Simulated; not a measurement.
The numbers below are computed, except where a source is named.
Sc3+, configuration [Ar].

Level of theory: non-relativistic Kohn-Sham, exchange-only PBE, spin-polarised, spherical densities, point nucleus (a radial shooting solver on a logarithmic mesh with Libxc functionals).

Energy parts (hartree):
| part | energy |
|---|---|
| total | -757.99354 |
| kinetic | 757.99354 |
| electron-nucleus | -1774.66658 |
| Hartree | 295.76112 |
| exchange | -37.08162 |

Orbitals (lengths in bohr, moments of r in powers of bohr; r(max) is where P^2 peaks):
1s: occ. 2; eigenvalue (hartree) -161.8049; <r^2> 0.007271; r(max) 0.04836; <r^4> 0.0001355
2s: occ. 2; eigenvalue (hartree) -18.42499; <r^2> 0.1417; r(max) 0.2859; <r^4> 0.03543
2p: occ. 6; eigenvalue (hartree) -15.41969; <r^2> 0.1176; r(max) 0.2332; <r^4> 0.02859
3s: occ. 2; eigenvalue (hartree) -3.10210; <r^2> 1.300; r(max) 0.9255; <r^4> 2.696
3p: occ. 6; eigenvalue (hartree) -2.32499; <r^2> 1.506; r(max) 0.9574; <r^4> 3.851

The highest occupied level is 3p at -63.266 eV. The density falls to 0.001 e/bohr^3 at r = 2.75 bohr. Virial ratio -V/T = 2.00000. The electron density at the nucleus is 6189 e/bohr^3.

Time and hardware: the run behind this took 0.11 s on one thread of Arm Neoverse V2. The host was shared with other jobs.
